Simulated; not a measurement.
## Molecular dynamics of K

Input file:

```yaml
crystal:
  lattice:
    - [10.46, 0.0, 0.0]
    - [5.23, 7.396337, 0.0]
    - [0.0, 0.0, 24.094505]
  atoms:
    - { symbol: K, position: [-0.25, 0.5, 0.0415032] }
    - { symbol: K, position: [0.25, 0.5, 0.0415032] }
    - { symbol: K, position: [-0.25, 1.0, 0.0415032] }
    - { symbol: K, position: [0.25, 1.0, 0.0415032] }
    - { symbol: K, position: [8.793e-05, 9.45e-06, 0.19567335] }
    - { symbol: K, position: [0.50014245, -9.094e-05, 0.19125192] }
    - { symbol: K, position: [9.584e-05, 0.50001377, 0.19658595] }
    - { symbol: K, position: [0.50004956, 0.49992023, 0.19659021] }
    - { symbol: K, position: [-0.2473303, 0.49507207, 0.35227701] }
    - { symbol: K, position: [0.24794475, 0.50447193, 0.35240838] }
    - { symbol: K, position: [-0.26170379, 0.99984587, 0.34276923] }
    - { symbol: K, position: [0.26256738, 0.99982451, 0.3427597] }
    - { symbol: K, position: [0.00230305, -0.00213826, 0.47883005] }
    - { symbol: K, position: [0.50109387, 2.786e-05, 0.50594987] }
    - { symbol: K, position: [-0.00022152, 0.49950016, 0.5157205] }
    - { symbol: K, position: [0.50193423, 0.49855802, 0.51568597] }
    - { symbol: K, position: [-0.01892251, 0.01520169, 0.64696916] }
basis:
  ecutwfc: 420.0
kpoints:
  mp_grid: { grid: [2, 2, 1] }
hamiltonian:
  xc: pbesol
scf:
  occupations: { method: fermi_dirac, width: 0.15 }
  lower_state_search: "off"
md:
  timestep: 2
  n_steps: 270
  ensemble: nve
  temperature: 2400.0
  initial_velocities: maxwell_boltzmann
  seed: 236282
  constraints: [{ sites: [0, 1, 2, 3] }]
```

Launched with:

```bash
$ dft run input.yaml --threads 4 --pin off --max-ram 10240MiB --backend cpu --events-out ev --progress --plain --runs-dir out
```

It starts from a relaxed structure.

Output, in part (step lines):

```
md step     0: t =     0.00 fs  T =  2400.0 K  F+E_penalty+E_count = -25771.33653988 eV  E_kin = 4.032912 eV  conserved = -25767.30362791 eV  (9 SCF iters)
md step     1: t =     2.00 fs  T =  2399.2 K  F+E_penalty+E_count = -25771.33515355 eV  E_kin = 4.031529 eV  conserved = -25767.30362499 eV  (6 SCF iters)
md step     2: t =     4.00 fs  T =  2396.3 K  F+E_penalty+E_count = -25771.33032962 eV  E_kin = 4.026708 eV  conserved = -25767.30362199 eV  (6 SCF iters)
md step     3: t =     6.00 fs  T =  2391.4 K  F+E_penalty+E_count = -25771.32211323 eV  E_kin = 4.018495 eV  conserved = -25767.30361868 eV  (6 SCF iters)
md step     4: t =     8.00 fs  T =  2384.5 K  F+E_penalty+E_count = -25771.31055533 eV  E_kin = 4.006940 eV  conserved = -25767.30361512 eV  (6 SCF iters)
md step     5: t =    10.00 fs  T =  2375.7 K  F+E_penalty+E_count = -25771.29571253 eV  E_kin = 3.992102 eV  conserved = -25767.30361099 eV  (2 SCF iters)
md step     6: t =    12.00 fs  T =  2365.0 K  F+E_penalty+E_count = -25771.27764698 eV  E_kin = 3.974041 eV  conserved = -25767.30360621 eV  (3 SCF iters)
md step     7: t =    14.00 fs  T =  2352.3 K  F+E_penalty+E_count = -25771.25642639 eV  E_kin = 3.952825 eV  conserved = -25767.30360114 eV  (3 SCF iters)
[... lines left out ...]
md step   269: t =   538.00 fs  T =  1358.9 K  F+E_penalty+E_count = -25769.58677401 eV  E_kin = 2.283447 eV  conserved = -25767.30332730 eV  (2 SCF iters)
md step   270: t =   540.00 fs  T =  1358.9 K  F+E_penalty+E_count = -25769.58672783 eV  E_kin = 2.283398 eV  conserved = -25767.30332981 eV  (6 SCF iters)
```

The steps, from the saved trajectory:

```tsv
time (fs)	T (K)	potential energy less start (eV)	conserved less start (meV/atom)
0	2400	0.000	0.00
18	2322	0.132	0.00
36	2105	0.497	0.01
54	1800	1.009	0.01
72	1481	1.545	0.02
90	1226	1.973	0.02
108	1086	2.209	0.02
126	1055	2.260	0.02
144	1091	2.200	0.01
162	1143	2.113	0.01
180	1183	2.045	0.01
198	1210	2.000	0.01
216	1235	1.958	0.02
234	1271	1.897	0.02
252	1327	1.803	0.02
270	1396	1.687	0.02
288	1461	1.578	0.01
306	1499	1.514	0.01
324	1495	1.520	0.01
342	1447	1.602	0.01
360	1364	1.741	0.02
378	1272	1.895	0.02
396	1206	2.006	0.02
414	1194	2.027	0.02
432	1240	1.950	0.02
450	1315	1.824	0.01
468	1376	1.721	0.01
486	1397	1.685	0.01
504	1385	1.705	0.02
522	1366	1.738	0.02
540	1359	1.750	0.02
```

All steps were run. The conserved energy stayed within 0.024 meV per atom of its start (net change 0.018 meV per atom), so the integration is sound. Over the second half the temperature averaged 0.57 of the 2400 K drawn at the start: a run that starts near a minimum puts about half its kinetic energy into the potential. A run of 0.54 ps of so small a system gives no equilibrium averages. Limits of this set-up: coarse k mesh, slab without dipole correction, a typed lattice constant that wasn't relaxed here.

Mean squared displacements from the first frame to the last: K 9.06 Å².

Last frame:

```xyz
17
Lattice="10.4600 0.0000 0.0000 5.2300 7.3963 0.0000 0.0000 0.0000 24.0945" Properties=species:S:1:pos:R:3
K 0.000 3.698 1.000
K 5.230 3.698 1.000
K 2.615 7.396 1.000
K 7.845 7.396 1.000
K -0.973 1.196 6.306
K 6.700 -1.091 7.103
K 2.718 2.595 4.776
K 7.117 4.205 5.067
K 2.620 2.058 9.438
K 5.741 5.340 10.751
K 3.354 8.427 11.159
K 9.068 4.918 9.858
K 2.912 2.168 12.945
K 3.768 1.204 19.079
K 0.432 6.675 14.358
K 5.910 4.334 15.349
K -0.815 0.753 16.893
```

Run time: 24 min on 4 threads of Intel(R) Xeon(R) Platinum 8488C (Sapphire Rapids) (shared host), peak memory 3.8 GiB.
